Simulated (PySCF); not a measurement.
C6H6O, SMILES C#CCC1=CCO1.

Coordinates come from a B3LYP-D3(BJ)/def2-SVP optimisation. The structure was generated by enumeration, and PubChem lists no compound with its InChIKey, so it may never have been made. The values are those of a single conformer.

All values below come from TDA-LC-ωPBE/def2-SVPD run with PySCF.

Vertical excitations. Isolated molecule, no solvent.

```json
[
 {"state": "S1", "energy (eV)": "6.61", "λ (nm)": "188", "f": "0.000", "main pairs": "HOMO−1→LUMO+6 28 %, HOMO−2→LUMO+4 20 %, HOMO−1→LUMO 13 %, HOMO−1→LUMO+1 10 %"},
 {"state": "S2", "energy (eV)": "6.88", "λ (nm)": "180", "f": "0.214", "main pairs": "HOMO→LUMO 41 %, HOMO→LUMO+1 18 %, HOMO→LUMO+2 8 %, HOMO−1→LUMO+4 7 %"},
 {"state": "S3", "energy (eV)": "6.97", "λ (nm)": "178", "f": "0.032", "main pairs": "HOMO−1→LUMO+4 20 %, HOMO−2→LUMO+4 14 %, HOMO→LUMO 10 %, HOMO−2→LUMO+6 7 %"},
 {"state": "S4", "energy (eV)": "6.99", "λ (nm)": "177", "f": "0.014", "main pairs": "HOMO−2→LUMO+4 40 %, HOMO−1→LUMO+4 8 %, HOMO−2→LUMO+6 8 %"},
 {"state": "S5", "energy (eV)": "7.11", "λ (nm)": "174", "f": "0.051", "main pairs": "HOMO→LUMO+1 43 %, HOMO→LUMO 21 %, HOMO→LUMO+5 13 %"},
 {"state": "S6", "energy (eV)": "7.44", "λ (nm)": "167", "f": "0.011", "main pairs": "HOMO→LUMO+5 36 %, HOMO→LUMO+2 12 %, HOMO→LUMO+1 11 %, HOMO→LUMO+3 10 %"},
 {"state": "S7", "energy (eV)": "7.68", "λ (nm)": "161", "f": "0.005", "main pairs": "HOMO→LUMO+2 38 %, HOMO→LUMO+3 31 %, HOMO→LUMO+1 10 %, HOMO→LUMO+12 9 %"},
 {"state": "S8", "energy (eV)": "8.32", "λ (nm)": "149", "f": "0.014", "main pairs": "HOMO→LUMO+4 22 %, HOMO−1→LUMO 22 %, HOMO−1→LUMO+2 11 %, HOMO→LUMO+10 8 %"},
 {"state": "S9", "energy (eV)": "8.35", "λ (nm)": "149", "f": "0.024", "main pairs": "HOMO−1→LUMO 26 %, HOMO→LUMO+4 20 %, HOMO−1→LUMO+2 13 %, HOMO→LUMO+10 10 %"},
 {"state": "S10", "energy (eV)": "8.39", "λ (nm)": "148", "f": "0.069", "main pairs": "HOMO−2→LUMO 53 %, HOMO−2→LUMO+2 10 %"},
 {"state": "T1", "energy (eV)": "3.89", "λ (nm)": "319", "f": "0", "main pairs": "HOMO→LUMO+1 41 %, HOMO→LUMO 20 %, HOMO→LUMO+2 16 %"},
 {"state": "T2", "energy (eV)": "5.22", "λ (nm)": "237", "f": "0", "main pairs": "HOMO−1→LUMO+4 33 %, HOMO−2→LUMO+6 21 %, HOMO−2→LUMO 7 %, HOMO−2→LUMO+1 6 %"},
 {"state": "T3", "energy (eV)": "5.80", "λ (nm)": "214", "f": "0", "main pairs": "HOMO−2→LUMO+4 24 %, HOMO−1→LUMO+6 21 %, HOMO−1→LUMO 9 %, HOMO−1→LUMO+1 7 %"},
 {"state": "T4", "energy (eV)": "5.81", "λ (nm)": "213", "f": "0", "main pairs": "HOMO−1→LUMO+4 34 %, HOMO−2→LUMO+6 15 %, HOMO−2→LUMO 6 %, HOMO−2→LUMO+1 5 %"}
]
```
Triplets are in the Tamm–Dancoff approximation.
